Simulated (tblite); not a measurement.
1-methylindole, C₉H₉N.
SMILES: `Cn1ccc2ccccc21`

Calculated harmonic vibrations of the isolated species, GFN2-xTB (tblite), most abundant isotopes, no scaling. Errors from tens to a few hundred cm⁻¹ against measured bands are possible.

Harmonic wavenumbers (cm⁻¹): 90.3, 134.8, 207.8, 241.8, 257.6, 398.2, 456.9, 522.6, 531.8, 554.7, 561.1, 697.4, 711.0, 763.8, 784.8, 796.7, 806.6, 864.9, 866.6, 898.3, 920.3, 1012.3, 1068.1, 1079.0, 1096.9, 1106.1, 1157.6, 1178.8, 1196.1, 1237.2, 1313.0, 1358.8, 1371.4, 1405.4, 1413.2, 1446.9, 1465.1, 1487.8, 1497.9, 1531.7, 1581.5, 1618.2, 2953.3, 2974.0, 3029.1, 3069.0, 3072.9, 3080.8, 3089.8, 3139.5, 3169.9.

A = 2699, B = 1320, C = 891.4 MHz; mass 131.073 u (most abundant isotopes); point group Cs, symmetry number 1.

What is the zero-point energy?

Half the sum of the wavenumbers: 33635 cm⁻¹ = 96.17 kcal/mol.

Entropy at 400 K, 1 bar (ideal gas, RRHO, classical rotation)?

Translation 42.01, rotation 29.88, vibration 28.22: S = 100.1 cal/(mol K).

And Cp and H(400 K) − H(0)?

Cp = 45.77 cal/(mol K), of which vibrations give 37.82 (their classical limit is 51 R = 101.3); H(400 K) − H(0) = 9.83 kcal/mol without the zero-point energy, 6.65 from vibrations.

How do the functions run with temperature in this model?

| T (K) | S (cal/(mol K)) | Cp (cal/(mol K)) | H − H(0) (kcal/mol) | G − H(0) (kcal/mol) | ln q(vib) |
| --- | --- | --- | --- | --- | --- |
| 50 | 56.2 | 10.1 | 0.43 | -2.38 | 0.10 |
| 100 | 64.5 | 14.2 | 1.04 | -5.41 | 0.59 |
| 298.15 | 88.4 | 34.5 | 5.73 | -20.62 | 3.80 |
| 373.15 | 97.0 | 42.9 | 8.64 | -27.57 | 5.28 |
| 500 | 111.4 | 55.3 | 14.89 | -40.79 | 7.99 |
| 750 | 137.2 | 72.0 | 30.99 | -71.95 | 13.58 |
| 1000 | 159.5 | 82.5 | 50.40 | -109.11 | 19.07 |

q(vib) and H(0) count from the zero-point level.

Blend soft modes into free rotors: weight 1/[1 + (100 cm⁻¹/ν̃)⁴] for the oscillator and the rest for a rotor with moment μB/(μ + B), μ = h/(8π²ν), B = 10⁻⁴⁴ kg m². What vibrational entropy results?

27.48 cal/(mol K) in place of 28.22, which changes −T·S at 400 K by +0.29 kcal/mol.

Which modes carry the vibrational entropy at 400 K?

90.3 cm⁻¹: 4.23; 134.8 cm⁻¹: 3.45; 207.8 cm⁻¹: 2.61; 241.8 cm⁻¹: 2.33; 257.6 cm⁻¹: 2.21; 398.2 cm⁻¹: 1.43 cal/(mol K); the other 45 give 11.96 together.

Hindered rotation and anharmonicity are outside this model.

Run on an Arm Neoverse V1 with one thread, shared host. This covers the Hessian and the dipole derivatives.
